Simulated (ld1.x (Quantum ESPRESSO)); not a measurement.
**Scattering properties, PAW potential for copper (Cu)**

Cu (Z = 29), PAW, made with ld1.x (Quantum ESPRESSO) 7.5 (PBE, scalar-relativistic). Core [Ne], reference 3s2 3p6 3d8 4s0 4p0 (charge +3). Waves: 3s (bound): rcut 1.00, rcutus 1.35 bohr; 4s (bound, empty): rcut 1.00, rcutus 1.35 bohr; 3p (bound): rcut 1.10, rcutus 1.30 bohr; 4p (bound, empty): rcut 1.10, rcutus 1.30 bohr; 3d (bound): rcut 0.75, rcutus 1.00 bohr; 3d channel at -2.4 Ry: rcut 0.75, rcutus 1.00 bohr. Local part: all-electron potential smoothed inside 0.85 bohr (lloc = -1). Core correction: a·sin(br)/r model core, default radius (ld1.x builds one for every PAW set, though the input has nlcc=.false.). Augmentation charge: BESSEL, radius 0.75 bohr.

The phase is arctan(r·u′/u) with u = r·R(r), unwrapped; energies in Ry, scanned from -14 to 5 Ry. A pole is an energy at which the radial function vanishes at the test radius. The pseudo phase is shifted by a multiple of π to meet the all-electron one at the reference energy, and phase errors are pseudo minus all-electron; the curves can meet again beyond the range given. Levels narrower than the energy grid can be missing from the lists of poles.

| channel | radius (bohr) | reference energy (Ry) | poles, all-electron | poles, pseudo | unbroken range about the reference energy with phases within 0.05 rad | phase error 1 Ry above the reference energy (rad) |
| --- | --- | --- | --- | --- | --- | --- |
| s | 1.49 | -2.54 | -11.49 | -11.49 | the whole range | -0.000 |
| p | 1.49 | -1.92 | -8.19 | -10.04, -8.22 | -8.9 to 0.2 | -0.005 |
| d | 1.49 | -3.59 | -2.76 | -2.76 | the whole range | +0.000 |

The ghost test of this file was not conclusive. Its overlap operator is not positive definite in a basis up to 400 Ry (lowest eigenvalue s -0.02, p -0.81), so the file is unfit for use: the generalised eigenproblem breaks down once the basis is large enough, and its test numbers describe a broken file.

Phases in the p channel:

| E (Ry) | all-electron | pseudo |
| --- | --- | --- |
| -14.00 | 1.343 | 4.501 |
| -13.52 | 1.335 | 4.495 |
| -13.04 | 1.326 | 4.490 |
| -12.56 | 1.315 | 4.484 |
| -12.08 | 1.301 | 4.479 |
| -11.60 | 1.284 | 4.476 |
| -11.12 | 1.260 | 4.482 |
| -10.64 | 1.226 | 4.535 |
| -10.16 | 1.167 | 2.392 |
| -9.68 | 1.036 | 0.753 |
| -9.20 | 0.490 | 0.268 |
| -8.72 | -1.191 | -1.192 |
| -8.24 | -1.556 | -1.564 |
| -7.76 | -1.664 | -1.676 |
| -7.28 | -1.719 | -1.732 |
| -6.80 | -1.756 | -1.768 |
| -6.32 | -1.785 | -1.796 |
| -5.84 | -1.811 | -1.820 |
| -5.36 | -1.835 | -1.843 |
| -4.88 | -1.859 | -1.866 |
| -4.40 | -1.885 | -1.891 |
| -3.92 | -1.914 | -1.918 |
| -3.44 | -1.946 | -1.949 |
| -2.96 | -1.984 | -1.986 |
| -2.48 | -2.030 | -2.031 |
| -2.00 | -2.086 | -2.086 |
| -1.52 | -2.158 | -2.159 |
| -1.04 | -2.252 | -2.256 |
| -0.56 | -2.381 | -2.392 |
| -0.08 | -2.558 | -2.587 |
| 0.40 | -2.802 | -2.868 |
| 0.88 | -3.115 | -3.228 |
| 1.36 | -3.452 | -3.600 |
| 1.84 | -3.748 | -3.900 |
| 2.32 | -3.974 | -4.113 |
| 2.80 | -4.136 | -4.260 |
| 3.28 | -4.254 | -4.364 |
| 3.76 | -4.341 | -4.442 |
| 4.24 | -4.407 | -4.501 |
| 4.72 | -4.459 | -4.547 |

Time and hardware: the run behind this took 3.5 s on one thread (processor not recorded).
